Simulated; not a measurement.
Exchange energies: the exact (Fock) value of the Kohn-Sham orbitals and density-functional approximations, in hartree. Species: Ar3+ [Ne] 3s2 3p3; Cs [Xe] 6s1; Lr91+ [Ne] 3s2; Mg [Ne] 3s2. All-electron calculation, non-relativistic Kohn-Sham, PBE, spin-polarised, spherical densities, point nucleus. Program: a radial shooting solver on a logarithmic mesh with Libxc functionals. Every spin shell is full or empty, so the densities are truly spherical. Functionals are evaluated on that one density, not self-consistently.

| functional | Ar3+ | Cs | Lr91+ | Mg |
|---|---|---|---|---|
| exact | -29.0198 | -184.037 | -185.411 | -15.9554 |
| LDA | -26.758 | -175.41 | -171.47 | -14.595 |
| PW86 | -29.147 | -183.59 | -185.93 | -16.088 |
| OPTX | -29.048 | -186.43 | -185.87 | -15.968 |
| SOGGA | -28.010 | -179.95 | -179.14 | -15.376 |
| r2SCAN | -29.017 | -183.78 | -185.04 | -15.979 |
| MS2 | -29.036 | -182.90 | -185.11 | -16.013 |
| TASK | -28.156 | -179.96 | -179.56 | -15.490 |
| MVS | -28.950 | -184.13 | -184.46 | -15.939 |

Run times: 4 timed runs behind this needed 0.16 to 0.37 s of wall time each, on one thread (processor not recorded).
